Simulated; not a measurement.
Values are calculated unless marked as measured or tabulated.
Fm III, 98 electrons, occupied as [Hg] 5f12 6p5 7p1 (not the ground configuration). Level of theory: Dirac Kohn-Sham, XLYP, spin-unpolarised, spherical densities, point nucleus; open shells are shared between the two j in proportion to 2j + 1 (a radial shooting solver on a logarithmic mesh with Libxc functionals).

Normalised radial functions P(r) = r R(r) (large component), r in bohr:

```
   r/bohr * 6s1/2 (the largest magnitude, 0.97, reaches the edge; | marks zero)
  0.00155                             |  *
 0.002524                             |   *
 0.004079                             |   *
 0.006646                             |   *
  0.01083                             |*
   0.0175                          *  |
   0.0285                       *     |
  0.04606                          *  |
  0.07504                             |     *
   0.1213                             |    *
   0.1975                  *          |
   0.3218                             | *
   0.5201                             |              *
   0.8472         *                   |
    1.369  *                          |
     2.23                      *      |
    3.605                             *
    5.872                             *
    9.566                             *
```

6s1/2: eigenvalue -80.315 eV, 5 radial nodes at r = 0.0131, 0.0551, 0.142, 0.311, 0.663 bohr, <r> = 1.25 bohr, 90 % of the charge inside 1.77 bohr.

Cost: the run behind this took 0.27 s of wall time on one thread (processor not recorded).
